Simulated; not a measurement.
Isoelectronic series with 49 electrons, all held in the configuration [Kr] 4d10 4f3, which need not be the ground one along the series. All-electron calculation, Dirac Kohn-Sham, BLYP, spin-unpolarised, spherical densities, finite nucleus; open shells are shared between the two j in proportion to 2j + 1; Fermi nuclear charge, rms radius of each element as measured or else 0.836 A^(1/3) + 0.57 fm. Program: a radial shooting solver on a logarithmic mesh with Libxc functionals. Total energies (hartree) and orbital eigenvalues (hartree):

Lr54+: E (hartree) -35669.0868; 4f7/2 -112.1885; 4f5/2 -113.2992
Db56+: E (hartree) -37455.3892; 4f7/2 -119.9460; 4f5/2 -121.1825
Bh58+: E (hartree) -39309.8808; 4f7/2 -127.9503; 4f5/2 -129.3226
Mt60+: E (hartree) -41235.5802; 4f7/2 -136.2010; 4f5/2 -137.7198
Rg62+: E (hartree) -43237.5266; 4f7/2 -144.6978; 4f5/2 -146.3743
Mc66+: E (hartree) -47489.3139; 4f7/2 -162.4285; 4f5/2 -164.4559
Ts68+: E (hartree) -49750.3225; 4f7/2 -171.6619; 4f5/2 -173.8837

Timing: 7 timed runs behind this took 0.11 to 0.12 s of wall time each (median 0.11 s), on one thread (processor not recorded).
